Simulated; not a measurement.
Results of a calculation; reference values are marked as such.
These are the eigenvalues of the occupied orbitals of an atom or ion with whole-number occupations (eV). Level of theory: non-relativistic Kohn-Sham, TPSS, spin-unpolarised, spherical densities, point nucleus; meta-GGA in the generalised Kohn-Sham scheme (a radial shooting solver on a logarithmic mesh with Libxc functionals).

1s: -85232.46
2s: -14513.20
2p: -13993.87
3s: -3543.483
3p: -3294.874
3d: -2832.426
4s: -842.4539
4p: -731.3630
4d: -526.1756
4f: -246.4839
5s: -175.5673
5p: -136.1655
5d: -69.8888
6s: -34.7296
6p: -24.9188

Which element is it, and in what charge state? The configuration may be excited.

Answer. Z = 85, astatine, charge +2: At2+ in [Xe] 4f14 5d9 6s1 6p5. The list shows which subshells hold electrons but not how many an open one holds; the 1s level, -3132.2 hartree, gives Z - s = 79.1 by -(Z - s)^2/2, which with screening narrows Z to a few neighbours, and the depths of the outer levels then fix element, charge and occupations together.

The run behind this took 0.16 s of wall time on one thread (processor not recorded).
